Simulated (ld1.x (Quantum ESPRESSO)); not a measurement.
**Scattering properties, TM semilocal potential for cerium (Ce)**

- Element: Ce (Z = 58)
- Generator: ld1.x (Quantum ESPRESSO) 7.5
- Type: norm-conserving Troullier–Martins (semilocal form)
- Functional: LDA (PZ)
- Relativity: scalar-relativistic
- Frozen core: [Kr] 4d10
- Valence charge: 12
- Reference configuration: 4f1 5s2 5p6 5d1 6s1 6p0 (charge +1)
- Partial waves: 5s (bound): rc 2.05 bohr; 5p (bound): rc 1.75 bohr; 4f (bound): rc 1.45 bohr; 5d (bound): rc 3.65 bohr
- Local potential: the d channel
- Core correction: none

Occupied shells without a wave of their own: 6s. They enter only through the test configuration that unscreens the potential.

The phase is arctan(r·u′/u) with u = r·R(r), unwrapped; energies in Ry, scanned from -5 to 5 Ry. A pole is an energy at which the radial function vanishes at the test radius. The pseudo phase is shifted by a multiple of π to meet the all-electron one at the reference energy, and phase errors are pseudo minus all-electron; the curves can meet again beyond the range given. Levels narrower than the energy grid can be missing from the lists of poles. n/a: not evaluated, since a narrow level or a reset projector energy made the automatic matching unsafe.

Task: For each channel, where are the poles, and over which energies does the pseudopotential scatter like the atom?

Result:

```json
{"channel": "s", "radius (bohr)": "3.94", "reference energy (Ry)": "-3.43", "poles, all-electron": "0.30, 4.52", "poles, pseudo": "0.12, 3.39", "unbroken range about the reference energy with phases within 0.05 rad": "n/a", "phase error 1 Ry above the reference energy (rad)": "n/a"}
{"channel": "p", "radius (bohr)": "3.94", "reference energy (Ry)": "-2.15", "poles, all-electron": "-2.12, 1.05", "poles, pseudo": "-2.12, 1.02", "unbroken range about the reference energy with phases within 0.05 rad": "below 2.4", "phase error 1 Ry above the reference energy (rad)": "-0.001"}
{"channel": "d", "radius (bohr)": "3.94", "reference energy (Ry)": "-0.64", "poles, all-electron": "-0.41, 2.47", "poles, pseudo": "-0.41, 2.48", "unbroken range about the reference energy with phases within 0.05 rad": "below 0.6", "phase error 1 Ry above the reference energy (rad)": "+0.013"}
{"channel": "f", "radius (bohr)": "3.94", "reference energy (Ry)": "-0.85", "poles, all-electron": "-0.84, 1.38, 4.58", "poles, pseudo": "-0.84, 1.42, 4.86", "unbroken range about the reference energy with phases within 0.05 rad": "below 2.3", "phase error 1 Ry above the reference energy (rad)": "+0.012"}
```

The potential misses its own reference levels by up to 0.4 eV.

Phases in the p channel:

```tsv
E (Ry)	all-electron	pseudo
-5.00	1.446	1.446
-4.74	1.442	1.442
-4.48	1.438	1.438
-4.22	1.432	1.432
-3.96	1.426	1.426
-3.70	1.420	1.420
-3.44	1.412	1.412
-3.18	1.402	1.402
-2.92	1.389	1.389
-2.66	1.372	1.372
-2.40	1.335	1.335
-2.14	-1.479	-1.479
-1.88	-1.762	-1.762
-1.62	-1.806	-1.806
-1.36	-1.850	-1.851
-1.10	-1.913	-1.913
-0.84	-2.021	-2.022
-0.58	-2.258	-2.264
-0.32	-2.970	-2.996
-0.06	-4.018	-4.039
0.20	-4.410	-4.420
0.46	-4.563	-4.570
0.72	-4.645	-4.651
0.98	-4.700	-4.706
1.24	-4.743	-4.749
1.50	-4.782	-4.790
1.76	-4.822	-4.834
2.02	-4.871	-4.889
2.28	-4.941	-4.974
2.54	-5.066	-5.145
2.80	-5.376	-5.675
3.06	-6.414	-6.955
3.32	-7.300	-7.463
3.58	-7.558	-7.627
3.84	-7.665	-7.706
4.10	-7.725	-7.754
4.36	-7.764	-7.787
4.62	-7.793	-7.812
4.88	-7.815	-7.833
```

Time and hardware: the run behind this took 2.6 s of wall time on one thread (processor not recorded).
